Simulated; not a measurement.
Reaction (redistribution): `C[SiH2][AsH2]` + `O[Si]Cl` → `C[SiH2][AsH]O` + `[SiH]Cl`

Gas-phase electronic energies from the program, PBE0-D4/def2-TZVP geometries. CBS: MP2 limit from def2 TZ/QZ plus the TZ coupled-cluster correction, frozen cores. This one scheme is used for every species. Functionals use def2-TZVPP. For As outer-core shells are correlated without core-valence functions, which leaves a few kJ/mol of doubt a bond. Scalar relativity is left out up to krypton. Each species was taken in one conformer, which may not be the lowest.

`C[SiH2][AsH2]`:

```xyz
10

C     1.434   -0.519   -0.264
Si   -0.336   -0.480    0.345
As   -1.541    1.174   -0.849
H     1.997   -1.305    0.243
H     1.931    0.434   -0.071
H     1.470   -0.710   -1.339
H    -0.373   -0.240    1.813
H    -1.006   -1.782    0.075
H    -2.708    1.124    0.126
H    -0.868    2.304   -0.080
```

`O[Si]Cl`:

Cartesian coordinates in Å:
```
O 0.540 -0.578 -0.735
Si 0.752 0.805 0.115
Cl -1.032 0.874 1.242
H -0.260 -1.101 -0.622
```

`C[SiH2][AsH]O`:

Z-matrix (Å, degrees):
```
C
Si 1 1.868
H 1 1.092 2 110.6
H 1 1.093 2 111.0 3 -120.6
H 1 1.092 2 109.6 3 119.2
As 2 2.374 1 111.2 3 -66.8
H 2 1.488 1 111.1 3 173.8
H 2 1.491 1 112.2 3 52.7
O 6 1.819 2 93.6 1 -41.0
H 6 1.533 2 91.5 1 55.7
H 9 0.960 6 107.7 2 -149.1
```

`[SiH]Cl`:

Cartesian coordinates in Å:
```
Si -0.472 0.650 -0.191
Cl -0.417 -1.034 1.025
H 0.890 0.384 -0.834
```

```csv
level,ΔE (kcal/mol)
ωB97X-V,48.2
PBE,47.9
r2SCAN,50.2
PBE0,49.1
MP2/def2-TZVPP,50.6
SCS-MP2/def2-TZVPP,48.7
HF/def2-QZVPP,48.4
SCS-MP2/def2-QZVPP,49.0
```

Task: What does CCSD(T)/CBS give? (Best estimate.)

Result: Computed: +49.2 kcal/mol. The listed levels differ from it by -1.0, -1.3, 1.0, -0.1, 1.4, -0.5, -0.8, -0.2 kcal/mol.

Largest T1 diagnostic among the species: 0.014.

From PBE to PBE0 (25 % exact exchange), in def2-TZVPP and without D4, ΔE moves by +1.1 kcal/mol.

CCSD(T)/CBS has its own doubt, a few kJ/mol and more with outer-core shells, so smaller differences from it don't rank the levels.

Wall-clock times of runs on species here (3 to 11 atoms): PBE0-D4/def2-TZVPP single point (4 runs), 0.91 to 3.7 s each on 2 to 4 threads; wB97X-V/def2-TZVPP single point (4 runs), 2.5 to 11 s each on 2 to 4 threads; PBE0-D4/def2-TZVP relaxation (4 runs), 5.5 to 31 s each on 2 to 4 threads; PBE0-D4/def2-TZVP vibrational analysis (3 runs), 11 s to 2.7 min each on 2 threads; CCSD(T)/def2-QZVPP single point (2 runs), 16 to 39 s each on 2 threads; CCSD(T)/def2-TZVPP single point (4 runs), 2.2 s to 3.1 min each on 2 to 4 threads. They ran on Arm Neoverse V1 or Arm Neoverse V2 (where recorded). Some hosts were shared with other jobs. The program was a development build.
